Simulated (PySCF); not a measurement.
# Pm(CH3)3 at several levels of theory

Computed with PySCF 2.14.0 (density fitting, no spin-orbit coupling) at the geometry relaxed with PBE0:

```xyz
13
Pm(CH3)3 (singlet in the valence; each metal's 4f electrons, 4 of them, lie in its core potential, out of spins and levels)
Pm    0.0000    0.0000   -0.8767
C     2.2439    0.0022    0.0369
H     3.0373    0.2759   -0.6873
H     2.3239    0.7278    0.8697
H     2.5227   -0.9863    0.4513
C    -1.1238    1.9422    0.0369
H    -1.7576    2.4925   -0.6873
H    -1.7923    1.6486    0.8697
H    -0.4072    2.6779    0.4513
C    -1.1201   -1.9443    0.0369
H    -1.2797   -2.7684   -0.6873
H    -0.5316   -2.3764    0.8697
H    -2.1156   -1.6916    0.4513
```

```
level                                              basis    state  HOMO (eV)  gap (eV)  charge on Pm1 (e)  population of f-type functions on Pm1 (polarisation alone where 4f lies in the core)  dipole about the centre of mass (D)  largest force component (eV/Å)
 PBE0  Pm lcecp-1-SVP with ECP50, C def2-SVP, H def2-SVP  singlet      -6.13      4.55               1.11                                                                                  0.04                                 4.61                            0.01
wB97X                                           the same  singlet      -8.47      8.60               1.13                                                                                  0.04                                 5.08                            0.85
M06-L                                           the same  singlet      -5.05      3.58               1.28                                                                                  0.03                                 4.89                            0.28
```

In the lcecp rows the 4f levels are missing from HOMO and gap, and the state counts the valence alone.

Charges are Mulliken's, which hang on the basis. The relaxation used the grid (50, 194), these runs (75, 302) or, all-electron (x2c bases, spin-free X2C Hamiltonian), (99, 590).

What does PBE0 with Pm lcecp-1-TZVP with ECP50, C def2-TZVP, H def2-TZVP give here?

state singlet, HOMO (eV) -6.21, gap (eV) 4.56, charge on Pm1 (e) 1.51, population of f-type functions on Pm1 (polarisation alone where 4f lies in the core) 0.04, dipole about the centre of mass (D) 4.82, largest force component (eV/Å) 0.29. Time: 37 s on 2 threads of Arm Neoverse V1, with other jobs on the host, from free ions and atoms.

In the first row's basis the gap widens with exact exchange: 3.6 eV for M06-L (none); 4.5 eV for PBE0 (a fixed share); 8.6 eV for wB97X (rising or full at long range).

An lcecp potential fixes the number of 4f electrons, so in runs with it no electron can move into or out of that shell.
